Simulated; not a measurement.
Computed with an electronic-structure code on PBE0-D4/def2-TZVP structures; ΔE is electronic, products minus reactants. CCSD(T)/CBS adds triple-zeta CCSD(T) − MP2 to the extrapolated MP2 energy (def2 sets, frozen cores). DFT in def2-TZVPP. Elements past krypton have def2 core potentials. For Te outer-core shells are correlated without core-valence functions, which leaves a few kJ/mol of doubt a bond. Each species was taken in one conformer, which may not be the lowest.

`C[Te][SiH2][SiH3]` + `B1[NH][AlH][SiH2]1` → `C[N]1B[SiH2][AlH]1` + `[SiH3][SiH2][TeH]`  (substitution at a C–Te bond)

| level | ΔE (eV) |
| --- | --- |
| r2SCAN-D4 | 0.36 |
| r2SCAN | 0.36 |
| MP2/def2-TZVPP | 0.42 |
| SCS-MP2/def2-TZVPP | 0.39 |

Problem. What does CCSD(T)/CBS give? (Best estimate.)

Solution. Computed: +0.42 eV. The listed levels differ from it by -0.06, -0.06, 0.00, -0.03 eV.

Largest T1 diagnostic among the species: 0.015.

In def2-TZVPP, CCSD(T) changes the Hartree–Fock value by +0.05 eV (the triples alone add +0.01 eV) and MP2 changes it by +0.10 eV.

CCSD(T)/CBS has its own doubt, a few kJ/mol and more with outer-core shells, so smaller differences from it don't rank the levels.

Wall-clock times of runs on species here (9 to 12 atoms): PBE0-D4/def2-TZVPP single point (4 runs), 1.9 to 4.6 s each; PBE0-D4/def2-TZVP vibrational analysis (3 runs), 75 s to 3.1 min each. They ran on 2 to 4 threads of Arm Neoverse V1 or Intel Xeon 6975P-C. The hosts were shared, and the program was a development build.
